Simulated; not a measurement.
Question: These are the eigenvalues of the occupied orbitals of an atom or ion with whole-number occupations (eV). All-electron calculation, scalar-relativistic Kohn-Sham, PBE, spin-polarised, spherical densities, point nucleus. Program: a radial shooting solver on a logarithmic mesh with Libxc functionals.

orbital  eigenvalue
1s up     -104348.3
1s down   -104345.6
2s up     -21456.69
2s down   -21455.24
2p up     -18582.94
2p down   -18580.71
3s up     -7353.232
3s down   -7351.001
3p up     -6536.837
3p down   -6534.301
3d up     -5799.050
3d down   -5796.675
4s up     -3533.544
4s down   -3522.276
4p up     -3228.029
4p down   -3216.770

Which element is it, and in what charge state? The configuration may be excited. Open shells, if any, are filled with parallel spins first.

Answer: Z = 87, francium, charge +53: Fr53+ in [Ar] 3d10 4s2 4p4. The list shows which subshells hold electrons but not how many an open one holds; the 1s level, -3834.7 hartree, gives Z - s = 87.6 by -(Z - s)^2/2, which with screening and relativity narrows Z to a few neighbours, and the depths of the outer levels then fix element, charge and occupations together.

The calculation behind this took 0.18 s on one thread (processor not recorded).
